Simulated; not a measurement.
The numbers below are computed, except where a source is named.
All-electron atom: the francium ion Fr2.5+ in [Xe] 4f14 5d10 6p6 6s(up 0.5, down 0) (fractional occupations, a model configuration).

Level of theory: scalar-relativistic Kohn-Sham, r2SCAN, spin-polarised, spherical densities, finite nucleus; meta-GGA in the generalised Kohn-Sham scheme; Fermi nuclear charge, rms radius 5.6951 fm (a radial shooting solver on a logarithmic mesh with Libxc functionals).

Energy parts (hartree):
total: -24248.8190
kinetic: 27895.2012
electron-nucleus: -60814.1235
Hartree: 9097.6410
exchange-correlation: -427.5378

Orbitals (lengths in bohr, moments of r in powers of bohr):
| orbital | occ. | eigenvalue (hartree) | <r^2> |
|---|---|---|---|
| 1s up | 1 | -3728.339 | 0.0003057 |
| 1s down | 1 | -3728.338 | 0.0003057 |
| 2s up | 1 | -684.0606 | 0.004599 |
| 2s down | 1 | -684.0603 | 0.004599 |
| 2p up | 3 | -578.4987 | 0.004006 |
| 2p down | 3 | -578.4982 | 0.004006 |
| 3s up | 1 | -169.9231 | 0.02944 |
| 3s down | 1 | -169.9225 | 0.02944 |
| 3p up | 3 | -140.0541 | 0.03100 |
| 3p down | 3 | -140.0534 | 0.03100 |
| 3d up | 5 | -111.7827 | 0.02577 |
| 3d down | 5 | -111.7821 | 0.02577 |
| 4s up | 1 | -42.09656 | 0.1382 |
| 4s down | 1 | -42.09497 | 0.1382 |
| 4p up | 3 | -32.28113 | 0.1594 |
| 4p down | 3 | -32.27941 | 0.1594 |
| 4d up | 5 | -21.57685 | 0.1762 |
| 4d down | 5 | -21.57489 | 0.1762 |
| 4f up | 7 | -9.97842 | 0.1864 |
| 4f down | 7 | -9.97645 | 0.1864 |
| 5s up | 1 | -9.19032 | 0.6315 |
| 5s down | 1 | -9.18722 | 0.6313 |
| 5p up | 3 | -6.29329 | 0.8062 |
| 5p down | 3 | -6.29019 | 0.8048 |
| 5d up | 5 | -3.05657 | 1.205 |
| 5d down | 5 | -3.04893 | 1.199 |
| 6s up | 0.5 | -1.89713 | 3.303 |
| 6s down | 0 | -1.86786 | 3.333 |
| 6p up | 3 | -1.23065 | 4.819 |
| 6p down | 3 | -1.21196 | 4.905 |

The highest occupied level is 6p down at -32.979 eV. The configuration is held as typed, so some empty levels lie below it. The electron density at the nucleus is 4.456e+06 e/bohr^3 (large components only).

Run on one thread of a shared host, so times are rough (Arm Neoverse V2): 0.25 s of CPU time, 0.25 s wall, 12 iterations on 2277 mesh points.
